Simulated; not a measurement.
Rf XII, 93 electrons, occupied as [Rn] 5f7.

All-electron calculation, Dirac Kohn-Sham, PBE, spin-unpolarised, spherical densities, point nucleus; open shells fill j = l - 1/2 first. Program: a radial shooting solver on a logarithmic mesh with Libxc functionals.

Energy parts (hartree):
total: -38743.4332
kinetic: 52016.2601
electron-nucleus: -103581.2759
Hartree: 13419.5845
exchange-correlation: -598.0020

Orbitals (lengths in bohr, moments of r in powers of bohr; <r^-3> diverges for s and p1/2):
orbital  occ.  eigenvalue (hartree)      <r>  <r^-3>       <r^4>
1s1/2       2             -5806.144  0.01119       -   9.754e-08
2s1/2       2             -1145.302  0.04609       -  0.00001235
2p1/2       2             -1107.659  0.03659       -   6.781e-06
2p3/2       4             -842.7142  0.04864   55690  0.00001647
3s1/2       2             -305.7472   0.1211       -   0.0004408
3p1/2       2             -288.8813   0.1130       -   0.0003658
3p3/2       4             -225.8866   0.1344   14600   0.0006948
3d3/2       4             -201.0071   0.1151    2629   0.0004256
3d5/2       6             -189.3484   0.1211    1863   0.0005052
4s1/2       2             -88.96551   0.2606       -    0.008451
4p1/2       2             -81.15432   0.2573       -    0.008363
4p3/2       4             -63.72743   0.2975    4127     0.01465
4d3/2       4             -51.91681   0.2901   716.7     0.01433
4d5/2       6             -48.91031   0.3013   491.5     0.01652
4f5/2       6             -33.37119   0.2821   130.0     0.01455
4f7/2       8             -32.51522   0.2874   119.5     0.01555
5s1/2       2             -26.85354   0.5221       -      0.1289
5p1/2       2             -23.55406   0.5351       -      0.1456
5p3/2       4             -18.78668   0.6139    1130      0.2507
5d3/2       4             -14.03538   0.6561   175.2      0.3447
5d5/2       6             -13.31416   0.6800   118.6      0.3970
5f5/2       6              -7.77951   0.7979   22.87      0.8516
5f7/2       1              -7.63323   0.8116   20.83      0.9096
6s1/2       2              -9.41989    1.039       -       1.958
6p1/2       2              -8.22325    1.102       -       2.506
6p3/2       4              -7.05207    1.254   279.2       4.153

The highest occupied level is 6p3/2 at -191.90 eV. For comparison, the ionisation energy in NIST's Atomic Spectra Database is 225 eV (theoretical). In exact Kohn-Sham theory the highest level is minus the ionisation energy, but local and semilocal functionals leave it too shallow, through self-interaction and a potential that decays too fast; potentials with the right tail come closer.

Beside tabulated values, note that spin-unpolarised runs miss the spin-polarisation part of the exchange energy of open shells.

Time and hardware: the calculation behind this took 0.2 s (wall time) on one thread (processor not recorded).
